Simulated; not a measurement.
Two members of one family (Ln(fmdH)3), computed with an electronic-structure code in the gas phase; def2 core potentials for Er, Tm, no spin–orbit coupling. The two geometries come from different levels. HOMO and LUMO are taken over both spins. With an open 4f shell the SCF may have ended above the lowest state. The structures are stationary points that may keep the symmetry of their start.

First: Er(fmdH)3 (quartet, charge 0, r2SCAN-D4/def2-SVP geometry).

```xyz
19

Er    0.003   -0.029   -0.021
N     0.164    1.291   -1.939
C     1.292    1.847   -1.517
N     1.790    1.433   -0.360
H    -0.187    1.661   -2.815
H     1.799    2.639   -2.110
H     2.653    1.889   -0.084
N    -1.260   -1.849   -0.753
C    -0.191   -2.630   -0.812
N     0.980   -2.094   -0.494
H    -2.131   -2.303   -1.004
H    -0.272   -3.695   -1.116
H     1.767   -2.731   -0.547
N    -1.606    1.173    1.169
C    -1.101    0.785    2.331
N    -0.059   -0.035    2.312
H    -2.406    1.793    1.241
H    -1.536    1.136    3.292
H     0.303   -0.281    3.227
```

```json
{"level": "PBE-D4/def2-SVP", "HOMO (eV)": "-4.67", "LUMO (eV)": "-3.80", "gap (eV)": "0.87"}
{"level": "PBE-D4/def2-TZVP", "HOMO (eV)": "-4.95", "LUMO (eV)": "-4.09", "gap (eV)": "0.86"}
{"level": "r2SCAN-D4/def2-TZVP", "HOMO (eV)": "-5.22", "LUMO (eV)": "-1.95", "gap (eV)": "3.27"}
{"level": "PBE0-D4/def2-SVP", "HOMO (eV)": "-5.95", "LUMO (eV)": "0.10", "gap (eV)": "6.06"}
{"level": "PBE0-D4/def2-TZVP", "HOMO (eV)": "-6.17", "LUMO (eV)": "-0.11", "gap (eV)": "6.06"}
```

Metal–donor distances: 6 × N 2.33 Å.

Second: Tm(fmdH)3 (triplet, charge 0, PBE0-D4/def2-SVP geometry).

Cartesian coordinates in Å:
```
Tm -0.002 0.004 0.023
N 0.121 -1.748 -1.503
C 0.657 -0.973 -2.426
N 0.869 0.292 -2.116
H -0.033 -2.709 -1.782
H 0.921 -1.370 -3.427
H 1.287 0.853 -2.847
N 0.125 -1.112 2.060
C 1.399 -0.798 2.206
N 1.964 -0.068 1.264
H -0.268 -1.675 2.802
H 1.975 -1.139 3.090
H 2.942 0.146 1.410
N -2.266 0.516 -0.137
C -2.056 1.770 0.214
N -0.817 2.131 0.494
H -3.225 0.280 -0.351
H -2.892 2.497 0.270
H -0.700 3.102 0.754
```

Question: Estimate the same table for the second.

Answer: 
| level | HOMO (eV) | LUMO (eV) | gap (eV) |
| --- | --- | --- | --- |
| PBE-D4/def2-SVP | -4.48 | -4.26 | 0.21 |
| PBE-D4/def2-TZVP | -4.77 | -4.54 | 0.23 |
| r2SCAN-D4/def2-TZVP | -5.14 | -3.54 | 1.60 |
| PBE0-D4/def2-SVP | -5.95 | -0.97 | 4.97 |
| PBE0-D4/def2-TZVP | -6.17 | -1.15 | 5.03 |

Metal–donor distances: 6 × N 2.33 Å.

Wall times with 19 atoms in the input: PBE-D4/def2-SVP single point (2 runs), 46 s to 1.8 min each; PBE0-D4/def2-SVP single point (2 runs), 1.8 to 4.3 min each; PBE-D4/def2-TZVP single point (2 runs), 2.8 to 6.4 min each; r2SCAN-D4/def2-TZVP single point (2 runs), 9.3 to 12 min each; PBE0-D4/def2-TZVP single point (2 runs), 5.4 to 19 min each; PBE0-D4/def2-SVP relaxation, 13 min; r2SCAN-D4/def2-SVP relaxation, 23 min. They ran on 4 threads of Intel Xeon at 2.5 GHz or Intel Xeon at 2.7 GHz. Launch command: `dft run in.yaml --threads 4 --pin off --events-out ev --progress --plain --max-ram 6963MiB`. Each time covers all that its run computed. The hosts were shared with other jobs. The program was a development build.
